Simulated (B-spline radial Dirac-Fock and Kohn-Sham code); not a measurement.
# Auger decay of the K hole in Db⁴⁺

System: dubnium as Db⁴⁺, configuration [Rn] 5f14 6d1 (predicted ground configuration).

Calculated with a radial atomic solver, using one-electron (LDA, Dirac) transition rates at Dirac-Fock energies. Kinetic energies are configuration averages from the vacuum level; the two-hole energies are estimated from single-hole states. The rates lack the Breit term, which in heavy atoms raises K-L1L1 and K-L1L2.

| transition | kinetic energy (eV) | width (meV) | share (%) |
| --- | --- | --- | --- |
| K-L1L1 | 96501.1 | 326 | 11.9 |
| K-L1L2 | 97516.7 | 584 | 21.3 |
| K-L1L3 | 105064.8 | 195 | 7.1 |
| K-L2L3 | 106003.7 | 399 | 14.6 |
| K-L3L3 | 113533.6 | 101 | 3.7 |
| K-L1M1 | 120181.2 | 137 | 5.0 |
| K-L1M2 | 120623.5 | 140 | 5.1 |
| K-L2M1 | 121181.7 | 97.8 | 3.6 |
| K-L1M3 | 122450.3 | 51.3 | 1.9 |
| K-L2M3 | 123458.7 | 89.5 | 3.3 |
| K-L1N1 | 126367.1 | 37.9 | 1.4 |
| K-L1N2 | 126582.7 | 39.1 | 1.4 |
| K-L2N1 | 127381.3 | 25.6 | 0.9 |
| K-L3M1 | 128669.6 | 30.6 | 1.1 |
| K-L3M2 | 129120.2 | 71.3 | 2.6 |
| K-L3M3 | 130949.8 | 45.1 | 1.6 |

The listed channels hold 87 % of the non-radiative rate. Summed by principal shells, of 2.74 eV in all: KLL 59.5 %, KLM 26.0 %, KLN 7.2 %, KMM 2.7 %, KLO 2.0 %, KMN 1.5 %.
